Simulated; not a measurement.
`CO[Si](C)(O)F` + NH₃ → `CO[Si](C)(N)F` + H₂O  (ligand exchange at the Si–O bond)

Isolated molecules relaxed with PBE0-D4/def2-TZVP; ΔE leaves out vibrations. CCSD(T)/CBS is the MP2 limit (def2-TZVPP, def2-QZVPP) plus CCSD(T) − MP2 in def2-TZVPP, frozen cores. This one scheme is used for every species. Functionals use def2-TZVPP. B3LYP here is the variant with VWN-RPA as its local correlation; programs differ in this. Each species was taken in one conformer, which may not be the lowest.

```tsv
level	ΔE (kJ/mol)	difference from CCSD(T)/CBS
PBE-D4	45.9	-1.0
r2SCAN-D4	51.2	4.3
PBE0-D4	46.1	-0.8
B3LYP-D4	49.2	2.3
ωB97X-V	49.3	2.4
ωB97M-V	48.8	1.9
r2SCAN	51.8	4.9
PBE0	47.8	0.9
B3LYP	52.3	5.4
HF/def2-TZVPP	56.8	9.9
MP2/def2-TZVPP	48.3	1.4
SCS-MP2/def2-TZVPP	50.3	3.4
CCSD/def2-TZVPP	50.2	3.3
SCS-MP2/def2-QZVPP	48.9	2.0
HF/CBS(def2)	56.9	10.0
CCSD/CBS(def2)	47.6	0.7
CCSD(T)/CBS	46.9	0
```

Largest T1 diagnostic among the species: 0.011.

In def2-TZVPP, CCSD(T) changes the Hartree–Fock value by −7.4 kJ/mol (the triples alone add −0.7 kJ/mol) and MP2 changes it by −8.5 kJ/mol. The D4 term adds −3.1 kJ/mol with B3LYP and −1.7 kJ/mol with PBE0; it sums over pairs of atoms, weighted by their polarisabilities, and B3LYP, whose exchange is more repulsive, gets the larger term.

CCSD(T)/CBS has its own doubt, a few kJ/mol and more with outer-core shells, so smaller differences from it don't rank the levels.

Wall-clock times of runs on species here (3 to 14 atoms): B97M-V/def2-TZVPP single point (2 runs), 0.55 to 1.2 s each on 2 threads; PBE0-D4/def2-TZVP relaxation (4 runs), 0.8 to 44 s each on 2 threads, plus one NVIDIA H100 GPU for 2 of the runs. The processor was AMD EPYC 7R13 (where recorded). Some hosts and some GPUs were shared, so the times are rough. The program was a development build.
